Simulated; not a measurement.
Values are calculated unless marked as measured or tabulated.
C2+, configuration [He] 2s1.5 2p0.5 (fractional occupations, a model configuration).

Level of theory: Dirac Kohn-Sham, PBE, spin-unpolarised, spherical densities, point nucleus; open shells are shared between the two j in proportion to 2j + 1 (a radial shooting solver on a logarithmic mesh with Libxc functionals).

Energy parts (hartree):
| part | energy |
|---|---|
| total | -36.31958 |
| kinetic | 36.26847 |
| electron-nucleus | -80.31369 |
| Hartree | 12.07228 |
| exchange-correlation | -4.34665 |

Orbitals (lengths in bohr, moments of r in powers of bohr; r(90%) holds 90 % of the orbital's charge):
orbital      occ.  eigenvalue (hartree)  r(90%)    <r^4>  small-component weight
1s1/2           2             -11.32776   0.485  0.02572                4.26e-04
2s1/2         1.5              -1.47736    2.12    8.451                5.88e-05
2p1/2    0.166667              -1.16080    2.17    9.357                5.06e-05
2p3/2    0.333333              -1.16025    2.17    9.373                5.06e-05

The highest occupied level is 2p3/2 at -31.572 eV. Summed over all electrons, <r^2> = 4.570 bohr^2, which gives a Langevin (diamagnetic) susceptibility term of -3.62 x 10^-6 cm^3/mol. The density falls to 0.001 e/bohr^3 at r = 2.82 bohr.

Time and hardware: the run behind this needed 0.05 s of wall time on one thread (processor not recorded).
